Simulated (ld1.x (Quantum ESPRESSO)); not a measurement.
Values are calculated unless marked as measured or tabulated.
# Hardness and transferability of assorted potentials

Generated with ld1.x 7.5 (TM, RRKJ, ultrasoft, PAW), atompaw 4.2 or ONCVPSP 4.0.1. The cutoff is in Ry: for ld1.x and atompaw files where the sum of valence levels is converged to 10 mRy in a Bessel basis, for ONCV files where the hardest occupied wave has 1 mHa per electron of residual kinetic energy. The error is the largest all-electron minus pseudo excitation energy over each file’s own four to seven test configurations (ionisations up to +4, promotions, holes and added fractions of an electron), all of which were solved. The labels leave out finer settings (local radius, basis sizes, second energies), which also bear on the numbers. Spin-polarised tests are not counted. The rows are a selection from randomly drawn settings: files with unsolved tests, undetermined cutoffs or missed reference levels are left out.

| element | potential | cutoff (Ry) | largest error (meV) | bound ghosts |
| --- | --- | --- | --- | --- |
| S | TM, PBE, scalar-relativistic, rc 1.30/1.15 (sp), local s, core correction yes, reference 3s2 3p4 | 80 | +140 | none |
| Ar | TM, PBEsol, non-relativistic, rc 1.15/1.35/1.20 (spd), local s, core correction yes, reference 3s2 3p4 | 70 | +97 | none |
| Mo | TM, LDA (PZ), scalar-relativistic, rc 1.65/1.30/2.55 (spd), local s, core correction yes, reference 4s2 4p6 4d5 5s0 5p0 | 80 | +1221 | none |
| Ag | RRKJ, PBEsol, scalar-relativistic, rc 0.85/1.15/1.55 (spd), local s, core correction yes, reference 4s2 4p6 4d9 5s0 5p0 | 160 | +200 | none |
| No | PAW, PBE, scalar-relativistic, rc 1.60/2.40/3.05/1.05 (spdf), local smoothed, core correction yes, reference 5f14 6s2 6p6 6d0 7s1.5 7p0 | 200 | -102 | none |

Q: Fill in the row for Pt: ultrasoft, LDA (PZ), scalar-relativistic, rc 1.60/1.95/2.45 (spd), local smoothed, core correction yes, reference 5s2 5p6 5d9 6s0.75 6p0.25.

A: cutoff 35 Ry, largest error +197 meV, bound ghosts: none.

Run times: 6 timed runs behind this took 0.98 to 4 s of wall time each (median 2.7 s), on one thread (processor not recorded).
